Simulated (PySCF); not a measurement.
Substituent effects on heavy-element NMR

GIAO PBE0/pcSseg-1 with x2c-TZVPall-2c (s decontracted) on the heavy atoms, X2C, PBE0-D3(BJ)/def2-SVP geometries, gas phase, PySCF. M is the heaviest atom of each compound, L the lightest kind of atom bonded to it; the spin change is spin–orbit less spin-free X2C; one conformer each, equivalent atoms averaged; a dash stands where the basis or a missing run makes a value unusable.

Known, with spin–orbit coupling:
```csv
compound,M,"σ(M), ppm","δ(M), ppm (reference)",L,"σ(L), ppm","spin change at L, ppm","size of Vzz(M), au","ρ(M) less the first compound's, bohr⁻³"
[OsCp(CO)2(NCH)]+,Os,6944,-4124 (OsO4),C,93.7,+1.6,2.91,–
[OsCp(CO)2(N2)]+,Os,7026,-4206 (OsO4),C,94.0,+1.6,3.28,-1.0
```

Fill in the table for: [OsCp(CO)2(CNH)]+; [OsCp(CO)2(NH3)]+; [OsCp(CO)2(CS)]+; [OsCp(CO)2(H2S)]+.

Results:


| compound | M | σ(M), ppm | δ(M), ppm (reference) | L | σ(L), ppm | spin change at L, ppm | size of Vzz(M), au | ρ(M) less the first compound's, bohr⁻³ |
| --- | --- | --- | --- | --- | --- | --- | --- | --- |
| [OsCp(CO)2(CNH)]+ | Os | 8204 | -5388 (OsO4) | C | 92.9 | +1.3 | 2.70 | +6.9 |
| [OsCp(CO)2(NH3)]+ | Os | 6639 | -3818 (OsO4) | C | 94.8 | +1.5 | 3.13 | -0.1 |
| [OsCp(CO)2(CS)]+ | Os | 7778 | -4960 (OsO4) | C | 90.2 | +1.1 | 2.53 | +10.5 |
| [OsCp(CO)2(H2S)]+ | Os | 7374 | -4555 (OsO4) | C | 94.2 | +1.4 | 3.15 | +1.0 |

Cost: 12 timed runs behind this (inputs of 17 to 19 atoms) took 5 to 39 min of wall time each (median 15 min), on one thread of Arm Neoverse N1 or Arm Neoverse V1. The hosts were shared with other jobs, which can slow a run.
